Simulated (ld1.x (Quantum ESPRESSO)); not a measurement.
# LDA (PZ) TM dataset for nobelium (No), scalar-relativistic all-electron reference.

nobelium (No), norm-conserving Troullier–Martins (Kleinman–Bylander form), made with ld1.x (Quantum ESPRESSO) 7.5 (LDA (PZ), scalar-relativistic). Core [Xe] 4f14 5d10, reference 5f13 6s2 6p6 6d1 7s2 7p0. Waves: 6s (bound): rc 1.95 bohr; 6p (bound): rc 1.70 bohr; 6d (bound): rc 2.90 bohr; 5f (bound): rc 1.20 bohr. Local part: all-electron potential smoothed inside 1.60 bohr (lloc = -2). Core correction: a·sin(br)/r model core inside 1.25 bohr.

Occupied shells without a wave of their own: 7s. They enter only through the test configuration that unscreens the potential, and ld1.x also counts them in the model core charge.

All-electron outer shells of the reference configuration (LDA (PZ), scalar-relativistic, ld1.x):

| shell | level (eV) | outermost node (bohr) | outermost maximum (bohr) |
| --- | --- | --- | --- |
| 5p | -308.63 | 0.35 | 0.59 |
| 5d | -152.63 | 0.36 | 0.65 |
| 6s | -68.94 | 0.64 | 1.09 |
| 6p | -29.43 | 0.73 | 1.33 |
| 5f | -11.13 | 0.36 | 0.78 |
| 7s | -5.27 | 1.43 | 2.93 |
| 6d | -1.58 | 0.87 | 2.14 |
| 7p | -1.16 | 1.89 | 4.60 |

Question: Estimate the cutoffs (Ry, on a coarse ladder) from which the occupation-weighted sum of valence levels, in a spherical-Bessel basis at the reference potential, stays within 10 and 1 mRy of its value at 400 Ry.

Answer: 200 Ry and 300 Ry.

Question: Does the potential have ghost states?

Answer: No extra level below or beside the all-electron valence levels (s, p, d, f tested).

Question: Which valence shell sets the plane-wave cutoff?

Answer: 5f: its level needs 200 Ry to come within 1 mRy, against 70 Ry for 6p.

Question: Tests: 5f14 6s2 6p6 6d0 7s2 7p0; 5f14 6s2 6p6 6d0 7s1 7p0; 5f14 6s2 6p6 6d0 7s0 7p0; 5f14 6s2 6p6 6d0 7s0 7p2; 5f14 6s2 6p6 6d0 7s1 7p1; 5f14 6s2 6p6 6d0.5 7s1.5 7p0; 5f14 6s2 6p6 6d0 7s0 7p1. Which has the largest error in its energy relative to the reference configuration, and how large is it?

Answer: 5f14 6s2 6p6 6d0 7s0 7p0, with -1064 meV (all-electron minus pseudo) on +12.75 eV.

ld1.x takes every shell without a wave as core, so the model core holds the 7s electrons as well and exchange and correlation see them twice. This cancels in the reference configuration, but the file is broken for other ones, and its errors say nothing about a proper core correction.

The calculation behind this took 5.4 s (wall time) on one thread (processor not recorded).
